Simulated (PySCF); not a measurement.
[Ra(H2O)2]2+ relaxed at several levels

Computed with PySCF 2.14.0, def2-SVP on the ligands, density fitting, scalar-relativistic core potentials, no spin-orbit coupling, vacuum. Each row is relaxed at its own level from the same template. Distances are means of the shortest metal–ligand contacts, charges and spins Mulliken's; removal energies are rigid, with the ligand's formal charge and no counterpoise, so too large; for an anion taken off a cation in vacuum most of it is the attraction of opposite charges, and multiply charged cations can part far more cheaply with an electron moved from ligand to metal.

```csv
level,basis on the metal,point group,M–H2O (Å),charge on M (e),HOMO–LUMO gap (eV),removal of one H2O (eV),unstable modes (below −25 cm⁻¹)
BP86,CRENBL with ECP78,D2d,2.743,1.66,6.04,1.71,2 (soft)
PBE0,CRENBL with ECP78,D2d,2.736,1.71,8.48,1.72,2 (soft)
```

Task: What does the calculation give for PBE, CRENBL with ECP78?

Result: point group: D2d, M–H2O (Å): 2.740, charge on M (e): 1.65, HOMO–LUMO gap (eV): 5.78, removal of one H2O (eV): 1.76, unstable modes (below −25 cm⁻¹): 2 (soft).
```xyz
7

Ra    0.0000    0.0000    0.0000
O     0.0000    0.0000    2.7404
H     0.5413    0.5413    3.3564
H    -0.5413   -0.5413    3.3564
O     0.0000    0.0000   -2.7404
H     0.5413   -0.5413   -3.3564
H    -0.5413    0.5413   -3.3564
```

Members with unstable modes aren't minima as they stand: saddle points kept by symmetry or, where the modes are soft, flat surfaces and noise. One start shape was tried for each, so a minimum needn't be the lowest isomer.

Cost: 12 timed runs behind this (inputs of 7 atoms) needed 0.3 to 21 s of wall time each (median 8.4 s), on 2 threads of various AMD EPYC and Arm Neoverse processors. The hosts were shared with other jobs.
